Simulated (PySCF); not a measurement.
All of these have the formula C6H9NSi. Level of theory: TDDFT PBE0/def2-SVPD, vertical, gas phase, core orbitals frozen in the response (PySCF 2.14.0, density-fitted response routines). Geometries: GFN2-xTB; one conformer of each isolated species. Triplets are in the Tamm–Dancoff approximation.

Question: Rank by computed LUMO energy, lowest first.
A. `N#C[C@]1(C[SiH3])[C@@H]2C[C@@H]21`
B. `c1ccn([C@H]2C[SiH2]2)c1`
C. `c1c(C[SiH3])nccc1`
D. `C1=C[SiH2]N(C2=CC2)C1`

Answer: C (-0.77 eV), D (-0.36 eV), B (-0.22 eV), A (0.29 eV).

| SMILES | LUMO (eV) | T1 (eV) | first f ≥ 0.01 (nm) | f (S1) | gap (eV) | S1 mainly |
| --- | --- | --- | --- | --- | --- | --- |
| [SiH3]Cc1ccccn1 | -0.77 | 4.16 | 232 | 0.005 | 6.38 | H-1→L (89%) |
| C1=C[SiH2]N(C2=CC2)C1 | -0.36 | 4.02 | 282 | 0.018 | 5.32 | H→L (99%) |
| c1ccn([C@H]2C[SiH2]2)c1 | -0.22 | 4.18 | 249 | 0.014 | 5.82 | H→L (91%) |
| N#C[C@]1(C[SiH3])[C@@H]2C[C@@H]21 | 0.29 | 6.19 | 164 | 0.002 | 8.46 | H→L+1 (28%) |

H and L stand for HOMO and LUMO.

Run times: 4 timed runs behind this (TDDFT PBE0/def2-SVPD; inputs of 17 atoms) took 34 s to 1.7 min of wall time each, on one thread of various Arm Neoverse and Intel Xeon processors (where recorded). Some hosts were shared with other jobs.
